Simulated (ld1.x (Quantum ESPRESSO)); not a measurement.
**Configuration tests for At (Z = 85) (TM)**

astatine (At), norm-conserving Troullier–Martins (Kleinman–Bylander form), made with ld1.x (Quantum ESPRESSO) 7.5 (LDA (PZ), scalar-relativistic). Core [Xe] 4f14, reference 5d10 6s2 6p2 (charge +3). Waves: 6s (bound): rc 1.35 bohr; 6p (bound): rc 2.05 bohr; 5d (bound): rc 1.45 bohr. Local part: all-electron potential smoothed inside 1.75 bohr (lloc = -1). Core correction: none.

Energies are relative to the spin-unpolarised reference configuration 5d10 6s2 6p2; without spin polarisation the order of configurations can differ from experiment. Spin-polarised rows fill each open shell by Hund’s rule, majority spin first. The frozen-core shift is the all-electron ΔE with the core orbitals held at their reference shape minus the fully relaxed ΔE.

```
        valence configuration  charge  ΔE all-electron (eV)  error AE − PS (meV)  frozen-core shift (meV)
                 5d10 6s2 6p5       0               -57.609                 +125                      -20
                 5d10 6s2 6p4      +1               -46.917                  +74                      -17
                 5d10 6s2 6p3      +2               -27.955                  +28                      -11
                 5d10 6s1 6p6       0               -44.627                  +78                      -22
               5d10 6s2 6p5.3    -0.3               -59.339                 +139                      -21
               5d10 6s2 6p4.5    +0.5               -53.244                 +100                      -19
5d10 6s2 6p2 (spin-polarised)      +3                -0.695                  +23                     +0.3
5d10 6s2 6p5 (spin-polarised)       0               -57.719                 +129                      -20
```

Task: What are ΔE and the potential's error for 5d9 6s2 6p6?

Result: ΔE = -22.909 eV all-electron; the error (AE − PS) is -427 meV.

Levels in the configuration 5d10 6s2 6p5 (spin-polarised):

```csv
level,all-electron (eV),pseudo (eV)
5d up,-39.778,-40.077
6s up,-19.856,-19.935
6p up,-7.059,-7.112
5d down,-39.662,-39.945
6s down,-19.437,-19.494
6p down,-6.618,-6.653
```

A variational frozen-core shift is positive and of second order in the change. This column holds negative values, so the frozen-core run of ld1.x carries numerical noise or an error of first order here, and the column gives no more than the rough size of the effect.

Note: ghost state, extra bound levels that the all-electron valence spectrum of the same l lacks: s at -71.9 eV. A true bound ghost makes a file unfit for plane-wave use.

The run behind this took 3.5 s of wall time on one thread (processor not recorded).
